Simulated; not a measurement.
Sg XII, configuration [Rn] 5f9.

All-electron calculation, Dirac Kohn-Sham, PBE, spin-unpolarised, spherical densities, point nucleus; open shells fill j = l - 1/2 first. Program: a radial shooting solver on a logarithmic mesh with Libxc functionals.

Energy parts (hartree):
part                        energy
total                  -40793.0733
kinetic                 55825.2809
electron-nucleus      -110091.4413
Hartree                 14095.1553
exchange-correlation     -622.0682

Orbitals (lengths in bohr, moments of r in powers of bohr):
orbital  occ.  eigenvalue (hartree)  <1/r>
1s1/2       2             -6105.543  165.8
2s1/2       2             -1214.120  43.44
2p1/2       2             -1174.614  43.14
2p3/2       4             -880.7786  26.91
3s1/2       2             -325.3270  15.37
3p1/2       2             -307.6939  15.21
3p3/2       4             -237.5102  10.88
3d3/2       4             -211.8534  10.78
3d5/2       6             -199.1147  10.07
4s1/2       2             -95.09620  6.557
4p1/2       2             -86.90320  6.420
4p3/2       4             -67.33569  4.946
4d3/2       4             -55.07799  4.777
4d5/2       6             -51.75533  4.525
4f5/2       6             -35.63301  4.302
4f7/2       8             -34.67815  4.208
5s1/2       2             -28.54535  3.012
5p1/2       2             -25.05309  2.892
5p3/2       4             -19.63649  2.330
5d3/2       4             -14.65294  2.131
5d5/2       6             -13.84658  2.032
6s1/2       2              -9.77932  1.387
6p1/2       2              -8.51519  1.292
5f5/2       6              -8.02128  1.679
5f7/2       3              -7.85578  1.644
6p3/2       4              -7.21292  1.079

The highest occupied level is 6p3/2 at -196.27 eV. For comparison, the ionisation energy in NIST's Atomic Spectra Database is 224 eV (theoretical). In exact Kohn-Sham theory the highest level is minus the ionisation energy, but local and semilocal functionals leave it too shallow, through self-interaction and a potential that decays too fast; potentials with the right tail come closer. The density falls to 0.001 e/bohr^3 at r = 2.46 bohr. Summed over all electrons, <r^2> = 28.38 bohr^2, which gives a Langevin (diamagnetic) susceptibility term of -22.5 x 10^-6 cm^3/mol.

Beside tabulated values, note that spin-unpolarised runs miss the spin-polarisation part of the exchange energy of open shells.

Timing: the calculation behind this took 0.27 s (wall time) on one thread (processor not recorded).
